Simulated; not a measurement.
Input (CCSD(T)/def2-SVPD):

Input:
```yaml
crystal:
  periodic: [false, false, false]
  atoms:
    - {symbol: I, position_ang: [-0.00000000, -0.00000000, -1.66521062]}
    - {symbol: I, position_ang: [0.00000000, 0.00000000, 1.66521062]}
basis:
  gaussian:
    orbitals: def2-SVPD
total_charge: -1
magnetization: {spin_polarized: true, initial_magnetization: 1}
correlation: {method: ccsd_t, electrons: outside_noble_gas}
output: {forces: true}
```

Output:

```
Functional definition: HF
integrals: 0.09 GiB planned
884 factors; integrals over basis functions are off by at most 1.4e-4 eV
mean field: 0.34 GiB planned
mean field evaluation 1: about -16147.2179 eV, gradient 6.5e0 eV
mean field evaluation 2: about -16147.2763 eV, gradient 6.4e0 eV
mean field evaluation 4: about -16147.5772 eV, gradient 7.2e-1 eV
mean field evaluation 8: about -16147.5880 eV, gradient 4.3e-3 eV
mean field evaluation 16: about -16147.4754 eV, gradient 2.8e0 eV
mean field evaluation 32: about -16146.6973 eV, gradient 4.3e0 eV
mean field evaluation 64: about -16145.3318 eV, gradient 2.3e-2 eV
mean field evaluation 96: about -16146.1639 eV, gradient 5.5e-3 eV
mean field evaluation 128: about -16145.3318 eV, gradient 3.6e-2 eV
mean field -16147.58802493 eV, -593.4129146879 hartree, gradient 2.1e-6 eV, S^2 0.769409; 9 other end points of the search recorded, 0 dependent functions left out
determinant -16147.58802493 eV, -593.4129146879 hartree, with singles and doubles -16153.78581488 eV, -593.6406792675 hartree
determinant -16146.16393260 eV, -593.3605802599 hartree, with singles and doubles -16152.50136347 eV, -593.5934765490 hartree
determinant -16145.33183326 eV, -593.3300011734 hartree, with singles and doubles -16151.75855211 eV, -593.5661787349 hartree
determinant -16144.58851119 eV, -593.3026845909 hartree, with singles and doubles -16151.09122172 eV, -593.5416547954 hartree
18 core orbitals not correlated
reference -16147.58802493 eV, -593.4129146879 hartree; 8, 7 occupied and 44, 45 virtual orbitals, 884 factors
densities: 0.32 GiB planned
second order -5.65190204 eV of doubles, -0.00000000 eV of singles
coupled cluster: 0.24 GiB planned
cycle   1  -6.19989757 eV  change   -1.0e-1 eV  update   2.5e-2
cycle   2  -6.21201223 eV  change   -1.2e-2 eV  update   8.2e-3
cycle   3  -6.21491448 eV  change   -2.9e-3 eV  update   4.1e-3
cycle   4  -6.21540006 eV  change   -4.9e-4 eV  update   8.5e-4
cycle   5  -6.21540925 eV  change   -9.2e-6 eV  update   3.4e-4
cycle   6  -6.21543039 eV  change   -2.1e-5 eV  update   1.2e-4
cycle   7  -6.21544264 eV  change   -1.2e-5 eV  update   4.0e-5
cycle   8  -6.21543809 eV  change    4.5e-6 eV  update   9.1e-6
cycle   9  -6.21543789 eV  change    2.0e-7 eV  update   2.7e-6
cycle  10  -6.21543821 eV  change   -3.2e-7 eV  update   9.0e-7
cycle  11  -6.21543809 eV  change    1.3e-7 eV  update   2.7e-7
perturbative correction -0.16235252 eV, -0.0059663450 hartree
the calculation of the forces begins
Total energy: -16153.96581553 eV, -593.6472941696 hartree
Atom 0 at    -0.000000    -0.000000    -1.665211 Å, force     0.000000     0.000000     0.035285 eV/Å
Atom 1 at     0.000000     0.000000     1.665211 Å, force     0.000000    -0.000000    -0.035285 eV/Å
Dipole moment:     0.000000    -0.000000     0.000000 e Å
```
